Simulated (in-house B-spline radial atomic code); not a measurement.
## Ionising Rf²⁺ with different functionals

Computed with a B-spline radial code for spherical atoms: scalar-relativistic (spin-free X2C) Hamiltonian, Fermi nucleus of rms radius 5.95324 fm, spin-polarised at highest spin, spherical fractional occupations for the functionals, the average over the highest-spin determinants for Hartree-Fock. The ionisation energy is the difference of two self-consistent energies, [Rn] 5f14 7s2 → [Rn] 5f14 7s1, without Breit or QED terms; ε is the level of the shell that loses the electron (its least bound occupied spin orbital). There is no spin-orbit coupling in this Hamiltonian.

```
           method                    rung  ΔSCF (eV)  -ε(7s) (eV)
     Hartree-Fock            Hartree-Fock      22.07        22.25
    HF fractional            Hartree-Fock      22.07        22.25
         LDA VWN5                     LDA      24.15        20.57
         LDA PW92                     LDA      24.16        20.57
LDA exchange-only                     LDA      22.82        19.42
              PBE                     GGA      23.78        20.21
           PBEsol                     GGA      23.74        20.27
             BLYP                     GGA      23.91        20.22
             RPBE                     GGA      23.64        20.05
             PW91                     GGA      23.85        20.29
             BP86                     GGA      23.92        20.43
             AM05                     GGA          ?            ?
             OLYP                     GGA      23.50        19.81
             TPSS                meta-GGA      23.47        20.06
             SCAN                meta-GGA      23.60        20.45
           r2SCAN                meta-GGA      23.31        20.27
          revTPSS                meta-GGA      23.46        20.11
             PBE0           global hybrid      23.53        20.94
            B3LYP           global hybrid      23.88        20.95
            TPSSh           global hybrid      23.40        20.37
        BHandHLYP           global hybrid          ?            ?
          r2SCAN0           global hybrid      23.26        21.01
            B97-1           global hybrid      23.83        20.77
            HSE06  range-separated hybrid      23.56        20.64
            wB97X  range-separated hybrid      23.81        23.27
        CAM-B3LYP  range-separated hybrid      23.84        22.29
          LC-wPBE  range-separated hybrid      23.37        23.28
```

(1) What does BHandHLYP give?

(2) What does AM05 give?

(3) Among the functionals, which spreads more, the ΔSCF values or the orbital energies?

(4) How do they compare with the NIST value?

Answers

(1) ΔSCF 23.49 eV, and -ε(7s) = 21.65 eV.

(2) ΔSCF 23.68 eV, and -ε(7s) = 20.22 eV.

(3) The orbital energies: ΔSCF values span about 1.33 eV and the orbital energies 3.86 eV.

(4) NIST lists 23.84 eV ± 0.04 (tabulated theory, ground level to ground level). Errors run from -1.77 to +0.32 eV; CAM-B3LYP is closest (+0.00 eV), though others lie within the uncertainty of it, and part of that can be cancellation, since the calculations leave out Breit-QED terms. Hartree-Fock also lacks correlation.

Run times: 27 timed runs behind this took 0.57 to 9 s of wall time each (median 0.95 s), on one thread (processor not recorded).
